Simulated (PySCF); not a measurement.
C3H9ClOSi, SMILES C(O)CC[SiH2]Cl. Atoms are numbered in the order given.

```xyz
15

O     -2.6329    -0.7296     0.7853
C     -2.2467    -0.9711    -0.5499
C     -1.5897     0.2434    -1.2068
C     -0.4405     0.8323    -0.3774
Si     0.9525    -0.3706    -0.0166
Cl     2.5740     0.7146     0.6926
H     -3.3060    -0.0390     0.7805
H     -3.1002    -1.3142    -1.1673
H     -1.5347    -1.8139    -0.5093
H     -2.3570     1.0206    -1.3792
H     -1.2303    -0.0536    -2.2078
H     -0.8207     1.1925     0.5925
H      0.0008     1.7032    -0.8901
H      1.3821    -1.0719    -1.2598
H      0.5986    -1.3735     1.0203
```

The structure is a stationary point at ωB97X-D3(BJ)/def2-SVP. This is a generated structure with no PubChem entry under its InChIKey; it may be hypothetical. One conformer was computed; it need not be the lowest.

The numbers are results of CAM-B3LYP/def2-TZVP run with PySCF, not measurements.

Atomic charges (e):

```json
[
 {"atom": "O1", "IAO": "-0.56", "meta-Löwdin": "-0.54", "Mulliken": "-0.45"},
 {"atom": "C2", "IAO": "-0.03", "meta-Löwdin": "0.02", "Mulliken": "-0.05"},
 {"atom": "C3", "IAO": "-0.25", "meta-Löwdin": "-0.19", "Mulliken": "-0.27"},
 {"atom": "C4", "IAO": "-0.56", "meta-Löwdin": "-0.45", "Mulliken": "-0.26"},
 {"atom": "Si5", "IAO": "0.86", "meta-Löwdin": "0.72", "Mulliken": "0.37"},
 {"atom": "Cl6", "IAO": "-0.34", "meta-Löwdin": "-0.32", "Mulliken": "-0.26"},
 {"atom": "H7", "IAO": "0.35", "meta-Löwdin": "0.33", "Mulliken": "0.30"},
 {"atom": "H8", "IAO": "0.12", "meta-Löwdin": "0.09", "Mulliken": "0.11"},
 {"atom": "H9", "IAO": "0.13", "meta-Löwdin": "0.11", "Mulliken": "0.11"},
 {"atom": "H10", "IAO": "0.12", "meta-Löwdin": "0.10", "Mulliken": "0.11"},
 {"atom": "H11", "IAO": "0.13", "meta-Löwdin": "0.10", "Mulliken": "0.12"},
 {"atom": "H12", "IAO": "0.15", "meta-Löwdin": "0.12", "Mulliken": "0.12"},
 {"atom": "H13", "IAO": "0.15", "meta-Löwdin": "0.12", "Mulliken": "0.13"},
 {"atom": "H14", "IAO": "-0.15", "meta-Löwdin": "-0.11", "Mulliken": "-0.05"},
 {"atom": "H15", "IAO": "-0.13", "meta-Löwdin": "-0.10", "Mulliken": "-0.02"}
]
```

Give the Mayer and Wiberg (Löwdin basis) orders of the bonds. (An estimate is asked for; the answer gives what the named calculation found.)


```json
[
 {"bond": "O1–C2", "Mayer": "0.98", "Wiberg": "1.59"},
 {"bond": "C2–C3", "Mayer": "0.96", "Wiberg": "1.25"},
 {"bond": "C3–C4", "Mayer": "0.93", "Wiberg": "1.24"},
 {"bond": "C4–Si5", "Mayer": "0.98", "Wiberg": "1.16"},
 {"bond": "Si5–Cl6", "Mayer": "1.14", "Wiberg": "1.78"},
 {"bond": "O1–H7", "Mayer": "0.90", "Wiberg": "1.02"},
 {"bond": "C2–H8", "Mayer": "0.98", "Wiberg": "0.88"},
 {"bond": "C2–H9", "Mayer": "0.96", "Wiberg": "0.87"},
 {"bond": "C3–H10", "Mayer": "0.97", "Wiberg": "0.85"},
 {"bond": "C3–H11", "Mayer": "0.97", "Wiberg": "0.84"},
 {"bond": "C4–H12", "Mayer": "0.94", "Wiberg": "0.84"},
 {"bond": "C4–H13", "Mayer": "0.95", "Wiberg": "0.84"},
 {"bond": "Si5–H14", "Mayer": "0.95", "Wiberg": "0.94"},
 {"bond": "Si5–H15", "Mayer": "0.95", "Wiberg": "0.94"}
]
```
